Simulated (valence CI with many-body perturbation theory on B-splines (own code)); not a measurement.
# Ds105+: calculated level list

Level of theory: relativistic CI+MBPT: three valence electrons over a frozen Dirac-Fock core [He], radial functions for each j: 11 s, 11 p, 10 d, 8 f, 5 g, 2 h, with the one-electron correlation potential Σ1 (screened to all orders), the two-electron term Σ2, the three-electron term Σ3, Breit, model QED; selected single and double excitations, second order for the rest, scaled by the run's own slope (own B-spline code, finite nucleus).

The last digits are not significant, and no measured levels were compared; by estimate large intervals hold to a few tenths of a per cent, small ones and those within an open d or f shell to about a per cent.

Levels 181 to 205 of 205, with energies above the lowest level, (2s^2 2p1/2) J=1/2. "Leading %" is the weight of the configuration and term that name the level; weights of strongly mixed levels are sums over their largest components and can fall short. In the jj column 3d3/2^4 stands for four electrons in 3d with j = 3/2. Lifetimes count E1, E2, E3, M1 and M2 decay at the calculated energies, and are blank where another channel may lead or the interval is too uncertain; long ones can be off by a factor of two.

```csv
No.,Configuration,Term,J,E (eV),Leading %,Leading jj,Second component,Lifetime
181,2s2p5g,²H°,9/2,44784,43,2s 2p1/2 5g7/2 (100 %),29 % 2s2p5g ⁴H°,1.75 fs
182,2s2p5g,⁴H°,7/2,44784,32,2s 2p1/2 5g7/2 (100 %),32 % 2s2p5g ²G°,1.75 fs
183,2s2p5g,²F°,5/2,44784,44,2s 2p1/2 5g7/2 (100 %),42 % 2s2p5g ⁴G°,1.75 fs
184,2s2p5f,²F,7/2,44784,31,2s 2p1/2 5f7/2 (100 %),30 % 2s2p5f ⁴D,986 as
185,2s2p5f,²D,5/2,44785,42,2s 2p1/2 5f7/2 (100 %),26 % 2s2p5f ²F,987 as
186,2s2p5g,²H°,11/2,44822,44,2s 2p1/2 5g9/2 (100 %),29 % 2s2p5g ⁴H°,1.81 fs
187,2s2p5g,⁴F°,9/2,44822,32,2s 2p1/2 5g9/2 (100 %),32 % 2s2p5g ²G°,1.81 fs
188,2s2p5g,²F°,7/2,44822,42,2s 2p1/2 5g9/2 (100 %),25 % 2s2p5g ²G°,1.81 fs
189,2p²5p,²P°,3/2,45076,37,2p1/2^2 5p3/2 (98 %),18 % 2p²5p ⁴D°,1.63 fs
190,2p²5d,²D,3/2,45086,44,2p1/2^2 5d3/2 (98 %),31 % 2p²5d ⁴F,1.32 fs
191,2p²5d,²D,5/2,45231,38,2p1/2^2 5d5/2 (98 %),17 % 2p²5d ⁴D,513 as
192,2p²5f,²F°,5/2,45234,43,2p1/2^2 5f5/2 (98 %),28 % 2p²5f ⁴G°,1.00 fs
193,2p²5f,²F°,7/2,45299,39,2p1/2^2 5f7/2 (98 %),16 % 2p²5f ²G°,1.04 fs
194,2p²5g,²G,7/2,45299,42,2p1/2^2 5g7/2 (98 %),27 % 2p²5g ⁴H,1.75 fs
195,2p²5g,²G,9/2,45337,39,2p1/2^2 5g9/2 (98 %),17 % 2p²5g ⁴F,1.81 fs
196,2s²6s,²S,1/2,45832,98,2s^2 6s (98 %),,1.76 fs
197,2s²6p,²P°,1/2,45848,98,2s^2 6p1/2 (98 %),,2.27 fs
198,2s2p6s,⁴P°,1/2,46128,72,2s 2p1/2 6s (100 %),28 % 2s2p6s ²P°,1.84 fs
199,2s2p6p,⁴D,1/2,46141,61,2s 2p1/2 6p1/2 (100 %),22 % 2s2p6p ²P,1.49 fs
200,2s2p6s,⁴P°,3/2,46166,56,2s 2p1/2 6s (99 %),43 % 2s2p6s ²P°,1.82 fs
201,2s2p6s,²P°,1/2,46170,82,2s 2p1/2 6s (100 %),18 % 2s2p6s ⁴P°,1.90 fs
202,2s2p6p,⁴D,3/2,46179,38,2s 2p1/2 6p1/2 (100 %),36 % 2s2p6p ²D,1.18 fs
203,2s2p6p,⁴P,1/2,46185,37,2s 2p1/2 6p1/2 (100 %),21 % 2s2p6p ²P,1.82 fs
204,2s²6p,²P°,3/2,46208,98,2s^2 6p3/2 (98 %),,6.52 fs
205,2s²6d,²D,3/2,46216,98,2s^2 6d3/2 (98 %),,751 as
```

Timing: the run behind this took 1.8 min of wall time on one thread of Arm Neoverse V1. The host was shared with other jobs.
